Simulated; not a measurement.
All-electron atom: the zirconium ion Zr+ in [Kr] 4d2 5s1. Method: scalar-relativistic Kohn-Sham, PBE, spin-unpolarised, spherical densities, point nucleus; computed with a radial shooting solver on a logarithmic mesh with Libxc functionals.

Local quantities along the radius. ELF = 1/(1 + alpha^2) is the electron localisation function; alpha = (tau - tau_W)/tau_unif compares the Pauli kinetic energy density with that of the uniform gas. tau is taken from the large components.

r (bohr)	ELF	alpha
0.001444	1.000	0.02092
0.001681	1.000	0.02096
0.001941	1.000	0.02114
0.00226	1.000	0.02150
0.00261	1.000	0.02201
0.003038	0.999	0.02277
0.003508	0.999	0.02375
0.004084	0.999	0.02510
0.004717	0.999	0.02676
0.005491	0.999	0.02902
0.006342	0.999	0.03182
0.007383	0.999	0.03568
0.008527	0.998	0.04052
0.009926	0.998	0.04741
0.01146	0.997	0.05637
0.01335	0.995	0.06968
0.01541	0.992	0.08785
0.01794	0.987	0.1164
0.02072	0.976	0.1577
0.02412	0.951	0.2263
0.02786	0.902	0.3303
0.03243	0.796	0.5055
0.03746	0.636	0.7570
0.04361	0.451	1.104
0.05036	0.335	1.409
0.05863	0.306	1.506
0.06771	0.366	1.317
0.07882	0.505	0.9909
0.09103	0.649	0.7356
0.106	0.748	0.5803
0.1224	0.776	0.5366
0.1425	0.730	0.6081
0.1645	0.589	0.8356
0.1916	0.380	1.278
0.2212	0.275	1.622
0.2575	0.329	1.428
0.2974	0.509	0.9817
0.3463	0.691	0.6688
0.3999	0.770	0.5465
0.4655	0.770	0.5472
0.5376	0.681	0.6837
0.6259	0.456	1.093
0.7228	0.239	1.786
0.8415	0.208	1.951
0.9718	0.404	1.215
1.131	0.688	0.6739
1.307	0.778	0.5349
1.521	0.729	0.6099
1.757	0.567	0.8745
2.045	0.329	1.429
2.362	0.182	2.121
2.75	0.140	2.479
3.175	0.166	2.241
3.697	0.223	1.866
4.269	0.252	1.724
4.97	0.218	1.892
5.74	0.140	2.481
6.682	0.057	4.049
7.717	0.016	7.942
8.984	0.002	20.57
10.38	0.000	64.99

On this mesh the ELF has minima near r = 0.059, 0.22, 0.84, 2.7 bohr, which separate the shells, and maxima near 0.12 (0.78), 0.40 (0.77), 1.3 (0.78), 4.3 (0.25).

Run time: the calculation behind this took 0.17 s on one thread of Arm Neoverse N1. The host was shared with other jobs.
